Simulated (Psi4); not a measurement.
BBr$_{2}$ (SMILES Br[B]Br), doublet, geometry from GFN2-xTB.

Here is a job for Psi4.
```
memory 2 GB

molecule {
0 2
Br   -1.63757191   -0.08958501    0.00510133
B    -0.01549352    0.82472876   -0.03127262
Br    1.63978527   -0.02823338   -0.00063381
}

set {
  basis def2-sv(p)
  reference uhf
}

energy('scf')
print_variables()
```

Q: Give the number of basis functions at the level Psi4 with HF/def2-SV(P).

A: 78

Q: Estimate the nuclear repulsion energy that HF/def2-SV(P) returns for this input.

A: 297.2087 Eh

Q: Estimate the <S^2> that HF/def2-SV(P) returns for this input.

A: 0.756

Q: Give the total energy at the level HF/def2-SV(P).

A: -5168.8738 Eh

Q: Give the dipole moment at the level HF/def2-SV(P).

A: 0.04 D

These values belong to the state on which the SCF converged, which isn't shown to be the lowest.
